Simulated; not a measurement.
All-electron atom: Lr23+ in [Xe] 4f14 5d10 5f1 6s1 (the NIST ground configuration).

All-electron calculation, non-relativistic Kohn-Sham, TPSS, spin-polarised, spherical densities, point nucleus; open shells are filled with parallel spins first (spin-orbit coupling, left out, can overturn this in heavy ions); meta-GGA in the generalised Kohn-Sham scheme; relativity is left out, which matters for an element this heavy. Program: a radial shooting solver on a logarithmic mesh with Libxc functionals.

Energy parts (eV):
part                       energy
total                  -908179.72
kinetic                 908043.87
electron-nucleus      -2108941.69
Hartree                 306327.80
exchange-correlation    -13609.70

Orbitals (lengths in bohr, moments of r in powers of bohr; <r^-3> diverges for s and p1/2):
| orbital | occ. | eigenvalue (eV) | <r> | <r^4> | <r^-3> |
|---|---|---|---|---|---|
| 1s up | 1 | -127638.2 | 0.01467 | 2.076e-07 | - |
| 1s down | 1 | -127638.1 | 0.01467 | 2.076e-07 | - |
| 2s up | 1 | -23113.23 | 0.06113 | 0.00003191 | - |
| 2s down | 1 | -23113.13 | 0.06113 | 0.00003191 | - |
| 2p up | 3 | -22458.50 | 0.05149 | 0.00001966 | 40020 |
| 2p down | 3 | -22458.40 | 0.05149 | 0.00001966 | 40020 |
| 3s up | 1 | -6462.218 | 0.1508 | 0.0009877 | - |
| 3s down | 1 | -6461.739 | 0.1508 | 0.0009877 | - |
| 3p up | 3 | -6135.461 | 0.1426 | 0.0008472 | 9293 |
| 3p down | 3 | -6135.013 | 0.1426 | 0.0008472 | 9294 |
| 3d up | 5 | -5527.069 | 0.1230 | 0.0005278 | 1712 |
| 3d down | 5 | -5526.722 | 0.1230 | 0.0005277 | 1712 |
| 4s up | 1 | -2130.289 | 0.3143 | 0.01730 | - |
| 4s down | 1 | -2130.093 | 0.3143 | 0.01729 | - |
| 4p up | 3 | -1973.092 | 0.3119 | 0.01734 | 2558 |
| 4p down | 3 | -1972.861 | 0.3119 | 0.01733 | 2558 |
| 4d up | 5 | -1679.439 | 0.3041 | 0.01686 | 440.6 |
| 4d down | 5 | -1679.140 | 0.3041 | 0.01685 | 440.7 |
| 4f up | 7 | -1270.012 | 0.2834 | 0.01440 | 121.4 |
| 4f down | 7 | -1269.563 | 0.2834 | 0.01438 | 121.4 |
| 5s up | 1 | -873.5100 | 0.6079 | 0.2293 | - |
| 5s down | 1 | -871.9260 | 0.6074 | 0.2285 | - |
| 5p up | 3 | -805.3698 | 0.6211 | 0.2541 | 743.6 |
| 5p down | 3 | -803.7077 | 0.6206 | 0.2530 | 745.0 |
| 5d up | 5 | -681.9058 | 0.6498 | 0.3156 | 118.5 |
| 5d down | 5 | -680.0810 | 0.6490 | 0.3139 | 118.8 |
| 5f up | 1 | -523.3992 | 0.7049 | 0.4654 | 27.65 |
| 5f down | 0 | -521.3320 | 0.7036 | 0.4623 | 27.78 |
| 6s up | 1 | -462.8110 | 1.065 | 2.079 | - |
| 6s down | 0 | -459.9438 | 1.066 | 2.084 | - |
| 6p up | 0 | -432.5426 | 1.101 | 2.392 | 273.5 |
| 6p down | 0 | -429.8030 | 1.102 | 2.396 | 271.6 |
| 7s up | 0 | -291.4981 | 1.653 | 11.88 | - |

The highest occupied level is 6s up at -462.81 eV. The configuration is held as typed, so some empty levels lie below it. The density falls to 0.001 e/bohr^3 at r = 1.90 bohr. The electron density at the nucleus is 7.921e+05 e/bohr^3. Spin moment in Bohr magnetons: 2.

Run time: the calculation behind this took 0.26 s of wall time on one thread (processor not recorded).
